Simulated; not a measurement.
Tb55+, 10 electrons, occupied as [Ne].

Method: Dirac Kohn-Sham, BLYP, spin-unpolarised, spherical densities, finite nucleus; Fermi nuclear charge, rms radius 5.06 fm; computed with a radial shooting solver on a logarithmic mesh with Libxc functionals.

Energy parts (eV):
| part | energy |
|---|---|
| total | -226529.03 |
| kinetic | 252890.18 |
| electron-nucleus | -495053.87 |
| Hartree | 18836.08 |
| exchange-correlation | -3201.42 |

Orbitals (lengths in bohr, moments of r in powers of bohr; <r^-3> diverges for s and p1/2):
orbital  occ.  eigenvalue (eV)  <r^-3>       <r^4>  small-component weight
1s1/2       2        -56189.12       -   1.058e-06                5.88e-02
2s1/2       2        -12687.24       -   0.0001528                1.35e-02
2p1/2       2        -12329.59       -  0.00009289                1.35e-02
2p3/2       4        -11552.24   10880   0.0001214                1.25e-02
3s1/2       0        -5298.717       -    0.004150                5.28e-03
3p1/2       0        -5172.248       -    0.003479                5.24e-03
3p3/2       0        -4966.002    3001    0.004147                4.98e-03
3d3/2       0        -4802.780   543.0    0.002407                4.85e-03
3d5/2       0        -4751.564   480.5    0.002544                4.79e-03

The highest occupied level is 2p3/2 at -11552.2 eV. Summed over all electrons, <r^2> = 0.06559 bohr^2, which gives a Langevin (diamagnetic) susceptibility term of -0.0519 x 10^-6 cm^3/mol. For comparison, the ionisation energy in NIST's Atomic Spectra Database is 11673 eV (theoretical). In exact Kohn-Sham theory the highest level is minus the ionisation energy, but local and semilocal functionals leave it too shallow, through self-interaction and a potential that decays too fast; potentials with the right tail come closer.

Cost: the run behind this took 0.07 s (wall time) on one thread (processor not recorded).
